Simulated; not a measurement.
Reactions of `C[O][Zr]([Cl])([NH]C(C)C)[O]C`.

Isolated molecules relaxed with PBE0-D4/def2-TZVP; ΔE leaves out vibrations. CCSD(T)/CBS is the MP2 limit (def2-TZVPP, def2-QZVPP) plus CCSD(T) − MP2 in def2-TZVPP, frozen cores. This one scheme is used for every species. Double bonds are as drawn, so ΔE can hold a change between cis and trans. Elements past krypton have def2 core potentials. For Mg, Zr outer-core shells are correlated without core-valence functions, which leaves a few kJ/mol of doubt a bond. Each species was taken in one conformer, which may not be the lowest. Close contacts that the SMILES don't draw, and that count in the energies: H···Zr 2.60 Å in `CC[N](CC)[Zr]([OH])([Cl])[O]C`.

| reaction | HF/CBS(def2) (kcal/mol) | CCSD(T)/CBS(def2) (kcal/mol) |
| --- | --- | --- |
| `C[O][Zr]([Cl])([NH]C(C)C)[O]C` + `O=C=[N][AlH2]` → `C[O][Zr]([Cl])([N]=C=O)[O]C` + `CC(C)[NH][AlH2]` | -7.4 | -4.1 |
| `C[O][Zr]([Cl])([NH]C(C)C)[O]C` + `[MgH][Cl]` → `C[CH](C)[Mg][Cl]` + `C[O][Zr]([NH2])([Cl])[O]C` | -2.5 | -3.1 |
| `C[O][Zr]([Cl])([NH]C(C)C)[O]C` + `N=C=O` → `C[O][Zr]([Cl])([N]=C=O)[O]C` + `CC(C)N` | -25.1 | -16.2 |
| `C[O][Zr]([Cl])([NH]C(C)C)[O]C` + `[NH2][AlH][Cl]` → `C[O][Zr]([NH2])([Cl])[O]C` + `CC(C)[NH][AlH][Cl]` | -0.9 | 2.9 |
| `C[O][Zr]([Cl])([NH]C(C)C)[O]C` → `CC[N](CC)[Zr]([OH])([Cl])[O]C` | 1.2 | -3.3 |
| `C[O][Zr]([Cl])([NH]C(C)C)[O]C` + NH₃ → `C[O][Zr]([NH2])([Cl])[O]C` + `CC(C)N` | -2.9 | 2.9 |
| `C[O][Zr]([Cl])([NH]C(C)C)[O]C` → `C[O][Zr]([NH2])([Cl])[O]C` + `C=CC` | 9.4 | 20.2 |
| `C[O][Zr]([Cl])([NH]C(C)C)[O]C` + CH₃OH → `COC(C)C` + `C[O][Zr]([NH2])([Cl])[O]C` | -4.1 | 1.1 |
| `C[O][Zr]([Cl])([NH]C(C)C)[O]C` + H₂O → `C[O][Zr]([OH])([NH]C(C)C)[O]C` + HCl | 14.3 | 14.4 |
| `C[O][Zr]([Cl])([NH]C(C)C)[O]C` + `O/C=N/[SiH3]` → `C[O][Zr]([OH])([NH]C(C)C)[O]C` + `[SiH3]/N=C/Cl` | 27.0 | 22.8 |

Largest T1 diagnostic: 0.018, for `N=C=O`.

Wall-clock times of runs on species here (2 to 25 atoms): PBE0-D4/def2-TZVPP single point (21 runs), 0.2 to 19 s each on 2 to 4 threads, plus one NVIDIA H100 GPU for 6 of the runs; PBE0-D4/def2-TZVP vibrational analysis (16 runs), 0.8 s to 4.4 min each on 2 to 4 threads, plus one NVIDIA H100 GPU for one of the runs. They ran on various AMD EPYC and Arm Neoverse processors (where recorded). Some hosts and some GPUs were shared, so the times are rough. The program was a development build.
